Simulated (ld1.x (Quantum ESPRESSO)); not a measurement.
## promethium (Pm) TM semilocal: all-electron and pseudo phase curves

- Element: promethium
- Generator: ld1.x (Quantum ESPRESSO) 7.5
- Type: norm-conserving Troullier–Martins (semilocal form)
- Functional: PBE
- Relativity: scalar-relativistic
- Frozen core: [Kr] 4d10 5s2
- Valence charge: 13
- Reference configuration: 4f5 5p6 5d0.5 6s1.5 6p0
- Partial waves: 6s (bound): rc 4.05 bohr; 5p (bound): rc 2.90 bohr; 5d (bound): rc 3.50 bohr; 4f (bound): rc 0.90 bohr
- Local potential: the f channel
- Core correction: none

The phase is arctan(r·u′/u) with u = r·R(r), unwrapped; energies in Ry, scanned from -4 to 5 Ry. A pole is an energy at which the radial function vanishes at the test radius. The pseudo phase is shifted by a multiple of π to meet the all-electron one at the reference energy, and phase errors are pseudo minus all-electron; the curves can meet again beyond the range given. Levels narrower than the energy grid can be missing from the lists of poles. n/a: not evaluated, since a narrow level or a reset projector energy made the automatic matching unsafe.

| channel | radius (bohr) | reference energy (Ry) | poles, all-electron | poles, pseudo | unbroken range about the reference energy with phases within 0.05 rad | phase error 1 Ry above the reference energy (rad) |
| --- | --- | --- | --- | --- | --- | --- |
| s | 4.41 | -0.24 | 0.37, 3.44 | 0.34, 2.30, 4.80 | n/a | n/a |
| p | 4.41 | -1.62 | -1.61, 0.98, 4.25 | -1.61, 0.85, 3.69 | below -0.2 | -0.004 |
| d | 4.41 | -0.11 | 0.09, 2.17 | 0.09, 2.23 | below 0.8 | +0.108 |
| f | 4.41 | -0.11 | 1.58, 4.08 | 1.58, 4.09 | n/a | n/a |

Phases in the d channel:

```csv
E (Ry),all-electron,pseudo
-4.00,1.456,1.456
-3.52,1.449,1.449
-3.04,1.439,1.439
-2.56,1.427,1.427
-2.08,1.411,1.411
-1.60,1.387,1.387
-1.12,1.347,1.347
-0.64,1.256,1.256
-0.16,-0.068,-0.068
0.32,-1.770,-1.766
0.80,-2.424,-2.367
1.28,-4.361,-4.328
1.76,-4.627,-4.615
2.24,-4.723,-4.714
2.72,-4.801,-4.790
3.20,-4.928,-4.904
3.68,-5.712,-5.504
4.16,-7.558,-7.536
4.64,-7.742,-7.741
```

Timing: the run behind this took 2.6 s of wall time on one thread (processor not recorded).
